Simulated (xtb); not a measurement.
C$_{6}$H$_{12}$O (SMILES CC(=O)CC(C)C), singlet, geometry from GFN2-xTB, atoms displaced at random by about 0.06 Å a coordinate; GFN2-xTB run with xtb 6.7.1.

A correct input:

Input for xtb:
```
$ xtb mol.xyz --gfn 2 --chrg 0 --uhf 0 --opt --json

# file mol.xyz
19

C     -2.11990669    -1.45165005     0.18397003
C     -1.16351476    -0.29507832     0.40308647
C     -1.67896594     1.04247649    -0.14336856
C      0.26134399    -0.72191329    -0.34533497
C      1.20600660     0.23832394     0.04112327
C      2.53061110     0.25960956    -0.99632030
O      1.42415690     0.88261156     1.12173783
H     -1.69040256    -2.29443282     0.72375605
H     -2.99411821    -1.21748379     0.74207313
H     -2.33889850    -1.67705529    -0.75234299
H     -0.90068944    -0.03323218     1.41660051
H     -2.02009689     0.92825384    -1.31125997
H     -2.57591914     1.20028954     0.25692954
H     -1.03064300     1.81785787    -0.05881577
H      0.14288217    -0.67630912    -1.44098684
H      0.46578319    -1.63611467    -0.02214710
H      3.30764999     0.85849366    -0.55002864
H      2.18916353     0.76640094    -1.85205092
H      2.69048479    -0.70130532    -1.26857158
```

It converges to -23.02939 Eh.

Edit:
```diff
-$ xtb mol.xyz --gfn 2 --chrg 0 --uhf 0 --opt --json
+$ xtb mol.xyz --gfn 3 --chrg 0 --uhf 0 --opt --json
```

Q: What happens when this is run?

A: --gfn 3 names no method. The program accepts it and gives the same energy as the correct input, -23.02939 Eh, so here the slip does no harm.

Edit:
```diff
-$ xtb mol.xyz --gfn 2 --chrg 0 --uhf 0 --opt --json
+$ xtb mol.xyz --gfn 2 --chrg 0 --uhf 0 --opt --alpb thhf --json
```

Q: Predict the outcome of the edited job.

A: The solvent name is misspelt. The program stops before any SCF cycle: `-1- solv_model_loadInternalParam: solvent: 'thhf' is not parametrized`.

Edit:
```diff
-$ xtb mol.xyz --gfn 2 --chrg 0 --uhf 0 --opt --json
+$ xtb mol.xyz --gfn 2 --chrg 0 --uhf 0 --opt --gnf2 --json
```

Q: Predict the outcome of the edited job.

A: An option is misspelt. The program ignores the option; the run is otherwise unchanged.
